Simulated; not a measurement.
`[SiH3]CSSS` + `OCS` → `[SiH3]OCS` + `CSSS`  (ligand exchange at the Si–C bond)

Isolated molecules relaxed with PBE0-D4/def2-TZVP; ΔE leaves out vibrations. CCSD(T)/CBS is the MP2 limit (def2-TZVPP, def2-QZVPP) plus CCSD(T) − MP2 in def2-TZVPP, frozen cores. DFT in def2-TZVPP. B3LYP here is the variant with VWN-RPA as its local correlation; programs differ in this. Each species was taken in one conformer, which may not be the lowest.

```json
{"level": "PBE-D4", "ΔE (kJ/mol)": "-84.1", "difference from CCSD(T)/CBS": "9.8"}
{"level": "r2SCAN-D4", "ΔE (kJ/mol)": "-95.9", "difference from CCSD(T)/CBS": "-2.0"}
{"level": "PBE0-D4", "ΔE (kJ/mol)": "-87.8", "difference from CCSD(T)/CBS": "6.1"}
{"level": "B3LYP-D4", "ΔE (kJ/mol)": "-98.1", "difference from CCSD(T)/CBS": "-4.2"}
{"level": "ωB97X-V", "ΔE (kJ/mol)": "-96.8", "difference from CCSD(T)/CBS": "-2.9"}
{"level": "ωB97M-V", "ΔE (kJ/mol)": "-95.1", "difference from CCSD(T)/CBS": "-1.2"}
{"level": "B2PLYP", "ΔE (kJ/mol)": "-102.5", "difference from CCSD(T)/CBS": "-8.6"}
{"level": "r2SCAN", "ΔE (kJ/mol)": "-96.9", "difference from CCSD(T)/CBS": "-3.0"}
{"level": "PBE0", "ΔE (kJ/mol)": "-91.1", "difference from CCSD(T)/CBS": "2.8"}
{"level": "B3LYP", "ΔE (kJ/mol)": "-104.1", "difference from CCSD(T)/CBS": "-10.2"}
{"level": "HF/def2-TZVPP", "ΔE (kJ/mol)": "-119.0", "difference from CCSD(T)/CBS": "-25.1"}
{"level": "CCSD(T)/def2-TZVPP", "ΔE (kJ/mol)": "-95.6", "difference from CCSD(T)/CBS": "-1.7"}
{"level": "MP2/def2-QZVPP", "ΔE (kJ/mol)": "-96.0", "difference from CCSD(T)/CBS": "-2.1"}
{"level": "HF/CBS(def2)", "ΔE (kJ/mol)": "-120.3", "difference from CCSD(T)/CBS": "-26.4"}
{"level": "MP2/CBS(def2)", "ΔE (kJ/mol)": "-94.9", "difference from CCSD(T)/CBS": "-1.0"}
{"level": "CCSD/CBS(def2)", "ΔE (kJ/mol)": "-97.2", "difference from CCSD(T)/CBS": "-3.3"}
{"level": "CCSD(T)/CBS", "ΔE (kJ/mol)": "-93.9", "difference from CCSD(T)/CBS": "0"}
```

Largest T1 diagnostic among the species: 0.014.

The D4 term adds +6.0 kJ/mol with B3LYP and +3.3 kJ/mol with PBE0; it sums over pairs of atoms, weighted by their polarisabilities, and B3LYP, whose exchange is more repulsive, gets the larger term. In def2-TZVPP, CCSD(T) changes the Hartree–Fock value by +23.4 kJ/mol (the triples alone add +3.3 kJ/mol) and MP2 changes it by +22.5 kJ/mol.

CCSD(T)/CBS has its own doubt, a few kJ/mol and more with outer-core shells, so smaller differences from it don't rank the levels.

Wall-clock times of runs on species here (7 to 11 atoms): PBE-D4/def2-TZVPP single point (4 runs), 1.1 to 3.8 s each on 2 to 4 threads; r2SCAN-D4/def2-TZVPP single point (4 runs), 1.9 to 7.5 s each on 2 to 4 threads; B97M-V/def2-TZVPP single point (3 runs), 3.3 to 12 s each on 2 threads; wB97M-V/def2-TZVPP single point (4 runs), 3.8 to 19 s each on 2 to 4 threads; PBE0-D4/def2-TZVP relaxation (4 runs), 11 to 60 s each on 2 to 4 threads; PBE0-D4/def2-TZVP vibrational analysis (3 runs), 35 s to 2.3 min each on 2 threads. They ran on various Arm Neoverse and Intel Xeon processors. The hosts were shared with other jobs. The program was a development build.
